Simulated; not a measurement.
Ag(CO)(SMe) (C₂H₃AgOS). The state is a singlet with charge 0. Geometry PBE0-D4/def2-SVP; atoms count from 1.

```xyz
8

Ag   -0.960   -0.989   -0.502
C    -2.830   -1.658   -0.111
O    -3.874   -2.018    0.120
S     1.175   -0.287   -1.019
C     1.545    1.028    0.195
H     1.527    0.656    1.229
H     0.856    1.880    0.107
H     2.561    1.388   -0.019
```

In the def2 sets Ag takes a core potential; there is no spin–orbit coupling.

Question: Estimate the Mulliken populations from the PBE0/def2-TZVP orbitals of the program.

Answer: 
| atom | charge (e) | d electrons |
| --- | --- | --- |
| Ag1 | 0.17 | 9.66 |
| C2 | 0.10 | – |
| O3 | 0.03 | – |
| S4 | -0.35 | – |
| C5 | -0.35 | – |
| H6 | 0.13 | – |
| H7 | 0.13 | – |
| H8 | 0.14 | – |
Mulliken values and Mayer orders depend strongly on the basis.

Question: And the Mayer bond orders between bonded heavy atoms (over 0.3)?

Answer: Ag1–C2 0.69 (2.02 Å); Ag1–S4 1.09 (2.31 Å); C2–O3 2.41 (1.13 Å); S4–C5 1.02 (1.83 Å).
